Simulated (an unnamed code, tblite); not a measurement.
Redistribution: C2H5Br + C3H9N → C2H7N + C3H7Br

Species: C2H5Br (bromoethane) `CCBr`, singlet; C3H9N `CCCN`, singlet; C2H7N (ethanamine) `CCN`, singlet; C3H7Br `CCCBr`, singlet. The partners trade Br for NH2; both sit on C, so the bond types are kept.

Shapes, held fixed at every level: PBE0-D4/def2-TZVP. Flexible molecules stand in one conformer, not always the lowest. Programs: unnamed code, tblite 0.8.0. Electronic energies: no zero-point or thermal term.

Question: Estimate ΔE of this reaction.

Answer: The highest level, CCSD(T)/def2-TZVPP, gives ΔE = -1.9 kJ/mol; the levels span -3.7 to -1.5. That is about zero within the method's error. The column of differences is taken from that level and isn't an error. No measured value is set beside it here. Relativity is left out for Br. Outer-core shells of Br are correlated, in sets that cover them unevenly. Core time is wall time times threads, on shared x86 and Arm servers, and rough.

```json
{"level": "GFN2-xTB", "kind": "semi-empirical", "ΔE (kJ/mol)": "-3.7", "less CCSD(T)/def2-TZVPP": "-1.8", "core time (sum over the molecules)": "–"}
{"level": "PBE-D4/def2-TZVPP", "kind": "GGA", "ΔE (kJ/mol)": "-1.5", "less CCSD(T)/def2-TZVPP": "+0.4", "core time (sum over the molecules)": "26 s"}
{"level": "r2SCAN-D4/def2-TZVPP", "kind": "meta-GGA", "ΔE (kJ/mol)": "-1.5", "less CCSD(T)/def2-TZVPP": "+0.4", "core time (sum over the molecules)": "49 s"}
{"level": "B3LYP-D4/def2-TZVPP", "kind": "global hybrid", "ΔE (kJ/mol)": "-1.6", "less CCSD(T)/def2-TZVPP": "+0.3", "core time (sum over the molecules)": "44 s"}
{"level": "B2PLYP/def2-TZVPP", "kind": "double hybrid", "ΔE (kJ/mol)": "-1.5", "less CCSD(T)/def2-TZVPP": "+0.4", "core time (sum over the molecules)": "55 s"}
{"level": "MP2/def2-TZVPP", "kind": "perturbation theory", "ΔE (kJ/mol)": "-2.5", "less CCSD(T)/def2-TZVPP": "-0.6", "core time (sum over the molecules)": "–"}
{"level": "CCSD/def2-TZVPP", "kind": "coupled cluster or CI", "ΔE (kJ/mol)": "-1.8", "less CCSD(T)/def2-TZVPP": "+0.1", "core time (sum over the molecules)": "–"}
{"level": "CCSD(T)/def2-TZVPP", "kind": "coupled cluster or CI", "ΔE (kJ/mol)": "-1.9", "less CCSD(T)/def2-TZVPP": "0.0", "core time (sum over the molecules)": "19 min"}
```

Timing: 41 timed runs behind this, on 1 to 4 threads of various Arm Neoverse and Intel Xeon processors (where recorded). Among them: B3LYP-D4/def2-TZVPP single point in the unnamed code (4 runs, 8 to 13 atoms), 1.6 to 5 s each on 2 to 4 threads; r2SCAN-D4/def2-TZVPP single point in the unnamed code (4 runs, 8 to 13 atoms), 2 to 5.5 s each on 2 to 4 threads; CCSD(T)/def2-TZVPP single point in the unnamed code (4 runs, 8 to 13 atoms), 19 s to 3.1 min each on 2 to 4 threads. Each time covers all that its run computed. Some hosts were shared, so the times are rough. The unnamed code was a development build.
